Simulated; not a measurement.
C₂H₆MgSe⁺, that is MgMe(SeMe) with one electron fewer. Charge 1, multiplicity 2. Geometry PBE0-D4/def2-SVP, that of the neutral singlet.

Cartesian coordinates in Å:
```
Mg -0.7980 0.4297 0.3565
C -1.9591 -0.7462 1.6331
H -1.4854 -0.8703 2.6218
H -2.1260 -1.7564 1.2221
H -2.9529 -0.2979 1.8033
Se 0.5509 1.8170 -1.1340
C 1.9794 0.5244 -1.5534
H 2.5094 0.1965 -0.6499
H 2.6930 1.0488 -2.2024
H 1.5887 -0.3455 -2.0971
```

At PBE-D4/def2-TZVP the gap within one spin of the charge 1 doublet nearly closes, so an electron or hole may be smeared out by delocalisation error.

(1) Estimate the α-spin orbital energies around the gap (eV) with PBE-D4/def2-TZVP, r2SCAN-D4/def2-TZVP, PBE0-D4/def2-TZVP.

Answers

(1) 
```csv
orbital,PBE-D4/def2-TZVP,r2SCAN-D4/def2-TZVP,PBE0-D4/def2-TZVP
HOMO−5,-14.04,-14.42,-15.88
HOMO−4,-13.63,-13.84,-14.28
HOMO−3,-13.61,-13.82,-14.26
HOMO−2,-12.39,-12.72,-14.12
HOMO−1,-11.73,-12.20,-13.91
HOMO,-11.19,-11.35,-11.50
LUMO,-6.44,-6.08,-5.80
LUMO+1,-6.33,-5.97,-5.60
LUMO+2,-5.43,-5.00,-4.76
LUMO+3,-4.70,-4.32,-4.00
LUMO+4,-3.27,-2.55,-2.74
LUMO+5,-2.96,-2.20,-2.11
β HOMO,-10.78,-10.81,-11.34
β LUMO,-10.74,-10.67,-10.20
```

Wall times with 10 atoms in the input: PBE-D4/def2-TZVP single point, 2.8 s; r2SCAN-D4/def2-TZVP single point, 8.5 s; PBE0-D4/def2-TZVP single point, 9 s. They ran on 4 threads of Arm Neoverse V2. The times give a sense of scale, and aren't a controlled comparison. The hosts were shared, so the times are rough. The program was a development build.
